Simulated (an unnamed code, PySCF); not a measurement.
Breaking the Al1–H2 bond in AlH5O2 (SMILES O.[OH][AlH2]) (multiplicity 1 held, fragments rigid). Energies count from the point at 1.584 Å.
Geometry at that point (charge 0, multiplicity 1):
```xyz
8

Al     0.63693    -0.33807    -0.21650
H      1.18158    -1.61422     0.54739
H      1.63709     0.67314    -0.92460
O     -0.97879    -0.43239    -0.86835
H     -1.40640    -1.25386    -1.10929
O     -0.12701     0.91550     1.16271
H     -1.04336     0.90074     0.82910
H      0.19749     1.82425     1.11703
```

R- and RO- levels are restricted; in cc, def2 and unpolarised 6-31G sets they are followed outwards from rest. Active spaces are followed from a long bond inwards. Levels need not reach the same state.

Correlated levels freeze the cores. Rows in 6-31G* carry no dispersion term and start afresh at each structure (6-31G* with six Cartesian d functions).

Run with the unnamed code; PySCF for 6-31G* rows.

Energies in kJ/mol.

```json
[
 {"R (Å)": "1.267", "R-HF/6-31G*": "113", "R-HF/cc-pV(T+d)Z": "105", "SC-NEVPT2 on CASSCF(2,2)/cc-pV(T+d)Z": "103", "FIC-MRCISD+Q on CASSCF(2,2)/cc-pV(T+d)Z": "103"},
 {"R (Å)": "1.426", "R-HF/6-31G*": "23", "R-HF/cc-pV(T+d)Z": "21", "SC-NEVPT2 on CASSCF(2,2)/cc-pV(T+d)Z": "21", "FIC-MRCISD+Q on CASSCF(2,2)/cc-pV(T+d)Z": "20"},
 {"R (Å)": "1.584", "R-HF/6-31G*": "0", "R-HF/cc-pV(T+d)Z": "0", "SC-NEVPT2 on CASSCF(2,2)/cc-pV(T+d)Z": "0", "FIC-MRCISD+Q on CASSCF(2,2)/cc-pV(T+d)Z": "0"},
 {"R (Å)": "1.742", "R-HF/6-31G*": "13", "R-HF/cc-pV(T+d)Z": "14", "SC-NEVPT2 on CASSCF(2,2)/cc-pV(T+d)Z": "11", "FIC-MRCISD+Q on CASSCF(2,2)/cc-pV(T+d)Z": "13"},
 {"R (Å)": "1.901", "R-HF/6-31G*": "45", "R-HF/cc-pV(T+d)Z": "46", "SC-NEVPT2 on CASSCF(2,2)/cc-pV(T+d)Z": "39", "FIC-MRCISD+Q on CASSCF(2,2)/cc-pV(T+d)Z": "43"},
 {"R (Å)": "2.138", "R-HF/6-31G*": "110", "R-HF/cc-pV(T+d)Z": "109", "SC-NEVPT2 on CASSCF(2,2)/cc-pV(T+d)Z": "94", "FIC-MRCISD+Q on CASSCF(2,2)/cc-pV(T+d)Z": "100"},
 {"R (Å)": "2.376", "R-HF/6-31G*": "180", "R-HF/cc-pV(T+d)Z": "176", "SC-NEVPT2 on CASSCF(2,2)/cc-pV(T+d)Z": "151", "FIC-MRCISD+Q on CASSCF(2,2)/cc-pV(T+d)Z": "160"},
 {"R (Å)": "2.772", "R-HF/6-31G*": "290", "R-HF/cc-pV(T+d)Z": "282", "SC-NEVPT2 on CASSCF(2,2)/cc-pV(T+d)Z": "234", "FIC-MRCISD+Q on CASSCF(2,2)/cc-pV(T+d)Z": "247"},
 {"R (Å)": "3.168", "R-HF/6-31G*": "387", "R-HF/cc-pV(T+d)Z": "372", "SC-NEVPT2 on CASSCF(2,2)/cc-pV(T+d)Z": "294", "FIC-MRCISD+Q on CASSCF(2,2)/cc-pV(T+d)Z": "310"},
 {"R (Å)": "3.643", "R-HF/6-31G*": "483", "R-HF/cc-pV(T+d)Z": "458", "SC-NEVPT2 on CASSCF(2,2)/cc-pV(T+d)Z": "336", "FIC-MRCISD+Q on CASSCF(2,2)/cc-pV(T+d)Z": "354"},
 {"R (Å)": "4.277", "R-HF/6-31G*": "582", "R-HF/cc-pV(T+d)Z": "546", "SC-NEVPT2 on CASSCF(2,2)/cc-pV(T+d)Z": "357", "FIC-MRCISD+Q on CASSCF(2,2)/cc-pV(T+d)Z": "376"},
 {"R (Å)": "5.068", "R-HF/6-31G*": "666", "R-HF/cc-pV(T+d)Z": "622", "SC-NEVPT2 on CASSCF(2,2)/cc-pV(T+d)Z": "363", "FIC-MRCISD+Q on CASSCF(2,2)/cc-pV(T+d)Z": "383"}
]
```

Doubts at one or more of the structures used: a restricted determinant that unrestricted orbitals would lower (R-HF/6-31G*, R-HF/cc-pV(T+d)Z).
